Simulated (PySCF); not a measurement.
**Pu+: ionisation energy**

Pu+ [Rn] 5f6 7s1 (8F) → Pu(2+) [Rn] 5f6 (7F), as a difference of total energies. Computed with PySCF 2.14 in cc-pVDZ-X2C (9s8p6d4f1g, 100 functions), with the spin-free X2C one-electron Hamiltonian (Gaussian nucleus). Correlated levels: valence: [Xe] 4f14 5d10 frozen. The calculations carry no spin-orbit coupling.

| method | ionisation energy (eV) |
| --- | --- |
| UHF | 10.727 |
| MP2 (valence) | 11.608 |
| SCS-MP2 (valence) | 11.315 |
| CCSD (valence) | 11.442 |
| CCSD(T) (valence) | 11.522 |

Task: How much does correlation contribute at CCSD(T) (valence)?

Result: 11.522 − (10.727) = 0.795 eV, measured against UHF.

A first-order spin-orbit estimate (lowest level to lowest level, LS coupling) adds -0.026 eV.

Errors of the correlated levels include the incompleteness of this basis and the frozen core.

For comparison: 11.5 ± 0.4 eV (semi-empirical (NIST evaluation); NIST Atomic Spectra Database, ionization energies).
